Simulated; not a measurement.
Species: the francium ion Fr19+. Configuration: [Xe] 4f14 (the NIST ground configuration). Method: scalar-relativistic Kohn-Sham, r2SCAN, spin-polarised, spherical densities, finite nucleus; meta-GGA in the generalised Kohn-Sham scheme; Fermi nuclear charge, rms radius 5.6951 fm; computed with a radial shooting solver on a logarithmic mesh with Libxc functionals.

Radial electron density D(r) = 4 pi r^2 rho(r):

r (bohr)  D(r) (e/bohr)
0.001663          32.37
0.002165          44.56
0.00282           59.70
0.003701          77.79
0.004819          96.09
0.006275          112.1
0.008171          122.0
0.01064           122.9
0.01385           116.0
0.01804           109.4
0.02349           115.2
0.03059           138.4
0.03983           163.5
0.05186           163.8
0.06753           140.0
0.08864           133.1
0.1154            155.7
0.1503            148.6
0.1957            104.2
0.2548            96.94
0.3318            109.4
0.4321            78.09
0.5626            39.58
0.7326            22.68
0.954             9.958
1.242             1.872
1.617            0.1107
2.106          0.001538

D(r) has 4 maxima, at r = 0.00951, 0.0456, 0.128, 0.321 bohr, and minima at 0.0188, 0.0812, 0.230 bohr, inside which lie 1.85, 10.89, 30.18 electrons.

Time and hardware: the calculation behind this needed 0.24 s (wall time) on one thread (processor not recorded).
